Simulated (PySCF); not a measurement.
In(H)2(F)(HOMe) (CH₆FInO), SMILES CO.[F][InH2] (of its parts, which are bonded in the computed structure), neutral, multiplicity 1.

The structure is a stationary point at PBE-D3(BJ)/def2-SVP. The def2 effective core potentials stand for the cores of In; spin–orbit coupling is left out.

The numbers are results of PySCF with PBE-D3(BJ)/def2-SVP, not measurements.

Frequencies are harmonic and unscaled.

Estimate the vibrational spectrum. (Estimate from the structure and the level; the computed values follow.)


| mode | ν (cm⁻¹) | IR (km/mol) | moving atoms (share of kinetic energy) |
|---|---|---|---|
| 1 | 116 | 1.9 | H 58 %, C 19 %, O 13 % |
| 2 | 120 | 0.7 | H 58 %, C 25 %, O 11 % |
| 3 | 140 | 15.3 | H 32 %, F 30 %, C 20 %, O 9 %, In 9 % |
| 4 | 243 | 1.9 | O 50 %, H 18 %, F 18 % |
| 5 | 275 | 47.9 | O 42 %, F 25 %, H 22 %, In 10 % |
| 6 | 301 | 13.0 | H 72 %, O 23 % |
| 7 | 409 | 44.6 | H 90 % |
| 8 | 495 | 77.9 | F 78 %, In 11 % |
| 9 | 560 | 103.1 | H 95 % |
| 10 | 573 | 99.1 | H 94 % |
| 11 | 965 | 160.9 | H 94 % |
| 12 | 1053 | 94.4 | C 46 %, O 44 %, H 10 % |
| 13 | 1128 | 73.2 | H 81 %, C 14 % |
| 14 | 1140 | 1.8 | H 75 %, C 19 % |
| 15 | 1384 | 104.4 | H 89 % |
| 16 | 1415 | 3.1 | H 90 %, C 9 % |
| 17 | 1421 | 7.9 | H 96 % |
| 18 | 1439 | 9.1 | H 94 % |
| 19 | 1756 | 58.1 | H 100 % |
| 20 | 1789 | 209.2 | H 99 % |
| 21 | 2939 | 96.5 | H 97 % |
| 22 | 3026 | 167.0 | H 91 % |
| 23 | 3028 | 294.1 | H 93 % |
| 24 | 3073 | 5.2 | H 91 %, C 9 % |
